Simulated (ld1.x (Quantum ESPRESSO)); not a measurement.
# palladium: TM pseudisation with BLYP, fully relativistic reference atom.

palladium, norm-conserving Troullier–Martins (Kleinman–Bylander form), made with ld1.x (Quantum ESPRESSO) 7.5 (BLYP, fully relativistic). Core [Ar] 3d10, reference 4s2 4p6 4d10 5s0 5p0. Waves: 4p (bound): rc 1.60 bohr; 4d (bound): rc 1.80 bohr; 4s (bound): rc 1.25 bohr. Local part: the s channel. Core correction: Bessel-smoothed model core, default radius (core density twice the valence density).

Open shells are filled in proportion to 2j + 1 (rel_dist='average').

All-electron outer shells of the reference configuration (BLYP, scalar-relativistic, ld1.x):

```json
{"shell": "3p", "level (eV)": "-516.09", "outermost node (bohr)": "0.15", "outermost maximum (bohr)": "0.34"}
{"shell": "3d", "level (eV)": "-325.62", "outermost node (bohr)": "–", "outermost maximum (bohr)": "0.28"}
{"shell": "4s", "level (eV)": "-85.34", "outermost node (bohr)": "0.45", "outermost maximum (bohr)": "0.85"}
{"shell": "4p", "level (eV)": "-51.18", "outermost node (bohr)": "0.46", "outermost maximum (bohr)": "0.91"}
{"shell": "4d", "level (eV)": "-4.03", "outermost node (bohr)": "0.45", "outermost maximum (bohr)": "1.10"}
{"shell": "5s", "level (eV)": "-3.43", "outermost node (bohr)": "1.15", "outermost maximum (bohr)": "2.67"}
{"shell": "5p", "level (eV)": "-0.39", "outermost node (bohr)": "1.32", "outermost maximum (bohr)": "4.41"}
```

Problem. Does the generator finish with these settings?

Solution. Yes, a potential is produced.

Problem. Does the potential have ghost states?

Solution. No extra level below or beside the all-electron valence levels (p1/2, p3/2, d3/2, d5/2, s, f tested).

Problem. Tests: 4s2 4p6 4d9 5s0 5p0; 4s2 4p6 4d8 5s0 5p0; 4s2 4p6 4d7 5s0 5p0; 4s1 4p6 4d10 5s0 5p0; 4s2 4p6 4d8 5s1 5p0; 4s2 4p6 4d9 5s1 5p0; 4s2 4p6 4d9 5s0 5p1. Which has the largest error in its energy relative to the reference configuration, and how large is it?

Solution. 4s2 4p6 4d8 5s1 5p0, with +552 meV (all-electron minus pseudo) on +13.38 eV.

Timing: the calculation behind this took 2.1 s of wall time on one thread (processor not recorded).
